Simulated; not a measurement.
**One arrangement of a pair**

The pair of CH₆Si (SMILES C[SiH3], atoms 1–8) and HfCl₄ (SMILES Cl[Hf](Cl)(Cl)Cl, atoms 9–13), both closed shells, in one local arrangement (a lower one may exist), relaxed at PBE0-D4/def2-TZVP:

C1  (-0.297, -0.236, -2.033)
Si2  (0.664, 0.968, -0.993)
H3  (-0.056, -1.265, -1.761)
H4  (-0.051, -0.092, -3.088)
H5  (-1.370, -0.084, -1.907)
H6  (0.281, 0.837, 0.458)
H7  (0.347, 2.381, -1.321)
H8  (2.129, 0.746, -1.041)
Cl9  (1.164, -1.956, 1.029)
Hf10  (-0.289, -0.558, 2.217)
Cl11  (-2.350, -0.178, 1.184)
Cl12  (-0.868, -1.870, 4.042)
Cl13  (0.696, 1.306, 3.213)
(Å)

Program: an electronic-structure code. Basis: def2-TZVPPD, with def2-QZVPPD for the basis limit. Cores are frozen in the correlated methods. Core potentials replace the inner electrons of the atoms past krypton. B3LYP uses VWN-RPA correlation. Extrapolation: Hartree–Fock as exp(−7.88 √X), correlation as X^−2.97. Interaction energies count from these two fragments, frozen as in the pair, with the counterpoise correction; negative means bound.

What is the interaction energy by CCSD(T) at an estimated basis limit (MP2 extrapolated from triple and quadruple zeta, plus CCSD(T) − MP2 in triple zeta)? (An estimate is asked for; the value comes from the calculation.)

Computed: -7.77 kcal/mol. Hartree–Fock alone gives 0.16 kcal/mol at the basis limit, so without correlation the pair would not bind at this distance. It counts from the two fragments frozen as in the pair.

The same quantity by other methods in triple zeta, and each one's difference from that estimate:
| method | E_int (kcal/mol) | difference |
| --- | --- | --- |
| PBE-D4 | -7.67 | 0.11 |
| revPBE-D4 | -6.90 | 0.87 |
| BLYP-D4 | -6.90 | 0.87 |
| r2SCAN-D4 | -7.60 | 0.18 |
| B97M-V | -8.26 | -0.49 |
| PBE0-D4 | -8.01 | -0.23 |
| B3LYP-D4 | -7.48 | 0.29 |
| HSE06-D4 | -7.86 | -0.09 |
| wB97X-V | -7.55 | 0.22 |
| wB97M-V | -8.11 | -0.34 |
| B2PLYP | -4.09 | 3.68 |
| HF | 0.17 | 7.95 |
| MP2 | -7.74 | 0.03 |
| CCSD | -5.74 | 2.03 |
| CCSD(T) | -6.66 | 1.11 |
Differences are method less estimate.

Which atoms make the shortest contact between the fragments?

H6 and Hf10, 2.32 Å apart.

Energy to bend the free fragments (PBE0-D4 minima) into their shapes in the pair, CCSD(T)/def2-TZVPPD: CH₆Si 0.66 kcal/mol; HfCl₄ 2.37 kcal/mol. This must be added to the interaction energy to get the binding energy from relaxed fragments.

Basis-set superposition shift (counterpoise-corrected less uncorrected): CCSD(T) 2.96; MP2 2.86; HF 0.45; PBE0-D4 0.39; wB97M-V 0.37 kcal/mol.

The T1 diagnostic stays at or below 0.014.

For scale, one of the runs: CCSD(T)/def2-TZVPPD, 450 basis functions (an equivalent command: `dft run in.yaml --threads 4 --backend cuda`). Time: 28 s of wall clock on 4 CPU threads and a share of one NVIDIA H100; the host was shared. Peak host memory: 0.92 GiB.
